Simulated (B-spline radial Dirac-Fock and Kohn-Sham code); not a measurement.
# Binding energies of Ra²⁷⁺ at several levels of theory

System: the Ra²⁷⁺ ion, configuration [Kr] 4d10 4f14 5s1.

The density-functional columns are spherical, spin-unpolarised Dirac-Kohn-Sham results without Breit or QED terms: −ε is minus the orbital energy of the initial state and ΔSCF the difference of two total energies. The reference in the last column comes from Dirac-Fock ΔSCF + Breit + QED. All numbers are from a radial B-spline solver, in eV; a selection of levels is shown. For the 1s level of heavy atoms much of the gap between ΔSCF and the reference is the Breit and QED part, -629.7 eV here; for other levels the error of the functional can be larger.

```tsv
level	LDA −ε	LDA ΔSCF	Dirac-Fock
K	104573.6	105305.6	104681.7
L1	19800.5	19951.6	19994.4
L2	19115.4	19308.4	19243.2
L3	16040.7	16197.3	16200.8
M1	5442.7	5497.3	5562.0
M2	5127.8	5186.0	5224.5
M3	4425.9	4478.1	4523.5
M4	3912.3	3972.9	3986.7
M5	3766.3	3824.7	3843.2
N2	1710.6	1740.5	1770.0
N3	1527.9	1556.0	1586.6
N4	1298.5	1326.7	1343.8
N5	1264.0	1291.6	1309.2
N6	963.0	991.4	990.3
N7	954.0	982.2	981.8
O1	866.5	883.4	873.7
```

For the outermost level NIST gives 900 ± 40 eV (theoretical); the differences from it are LDA −ε -33.49, LDA ΔSCF -16.64, Dirac-Fock -26.25 eV.

Values without a named source are computed, but for edge energies of neutral atoms, which are taken from tables.
